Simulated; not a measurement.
Consider the hydrogenolysis of a C–C bond: `Cc1ccc(C(=O)O)cc1` + H₂ → `Cc1ccccc1` + `O=CO`.

Program: an electronic-structure code. Geometries: PBE0-D4/def2-TZVP. ΔE: electronic, gas phase. CCSD(T)/CBS is the MP2 limit (def2-TZVPP, def2-QZVPP) plus CCSD(T) − MP2 in def2-TZVPP, frozen cores. This one scheme is used for every species. DFT in def2-TZVPP. HSE06 is defined as in plane-wave codes. One conformer a species, not always the lowest.

| level | ΔE (kJ/mol) | difference from CCSD(T)/CBS |
| --- | --- | --- |
| revPBE-D4 | -7.1 | 9.1 |
| BLYP-D4 | -12.8 | 3.4 |
| r2SCANh-D4 | -9.9 | 6.3 |
| r2SCAN | -11.2 | 5.0 |
| PBE0 | -21.1 | -4.9 |
| r2SCANh | -12.8 | 3.4 |
| HSE06 | -20.9 | -4.7 |
| LC-ωPBE | -22.9 | -6.7 |
| RPA@PBE/def2-TZVPP | -18.0 | -1.8 |
| CCSD(T)/def2-SVP | -12.5 | 3.7 |
| HF/def2-TZVPP | -38.6 | -22.4 |
| MP2/def2-TZVPP | -11.7 | 4.5 |
| SCS-MP2/def2-TZVPP | -18.8 | -2.6 |
| MP2/def2-QZVPP | -11.7 | 4.5 |
| SCS-MP2/def2-QZVPP | -19.0 | -2.8 |
| MP2/CBS(def2) | -11.3 | 4.9 |
| CCSD(T)/CBS | -16.2 | 0 |

Largest T1 diagnostic among the species: 0.016.

From r2SCAN to r2SCAN0 (25 % exact exchange), in def2-TZVPP and without D4, ΔE moves by −3.8 kJ/mol. In def2-TZVPP, CCSD(T) changes the Hartree–Fock value by +22.0 kJ/mol (the triples alone add +6.4 kJ/mol) and MP2 changes it by +26.9 kJ/mol. The D4 term adds +12.7 kJ/mol with B3LYP and +7.4 kJ/mol with PBE0; it sums over pairs of atoms, weighted by their polarisabilities, and B3LYP, whose exchange is more repulsive, gets the larger term.

CCSD(T)/CBS has its own doubt, a few kJ/mol and more with outer-core shells, so smaller differences from it don't rank the levels.

B3LYP here is the variant with VWN-RPA as its local correlation; programs differ in this.

Wall-clock times of runs on species here (2 to 18 atoms): revPBE-D4/def2-TZVPP single point (4 runs), 0.1 to 9 s each on 2 threads, plus one NVIDIA H100 GPU for 2 of the runs; CCSD(T)/def2-QZVPP single point (2 runs), 0.15 s to 8 min each on 2 threads. They ran on AMD EPYC or AMD EPYC 7R13 (where recorded). Some hosts and some GPUs were shared with other jobs. The program was a development build.
